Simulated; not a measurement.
Relaxations of different proposals for one formula. [ClF2]+. Multiplicity 1 throughout.

Calculation: PBE/def2-TZVP, restricted as run.

```
      start                                                                                                  first stationary point         final structure  point group  ΔE (kcal/mol)
-  --------  ----------------------------------------------------------------------------------------------------------------------  ----------------------  -----------  -------------
A   bent 90                                                                                                                 minimum  same bonds, bent, 104°          C2v            0.0
B    linear  first-order saddle (D∞h; linear; against the end: Cl–F 1.66 against 1.57 Å; sorted bond angles differing by up to 76°)  same bonds, bent, 104°          C2v            0.0
C  bent 120                                                                                                                 minimum  same bonds, bent, 104°          C2v            0.0
D  bent 150                                                                                                                 minimum  same bonds, bent, 104°          C2v            0.0
```

A symmetric start tends to keep its symmetry and may stop on a saddle point; such points were followed down their imaginary modes. ΔE is the electronic energy of the final structure above the lowest one found. Bonds are judged by distance (1.2 times the sum of covalent radii, 1.32 for bridging hydrogen, 1.5 where pieces are held stiffly; atoms across a flat four-ring of two O, N, S or halogen bridges, and doubly bridged s-block atoms, are not joined). An optimiser finds the nearest stationary point, so a lower structure may exist.
B: Runs at its linear first point give bends that are not degenerate, as for one component of a Π or Δ state.
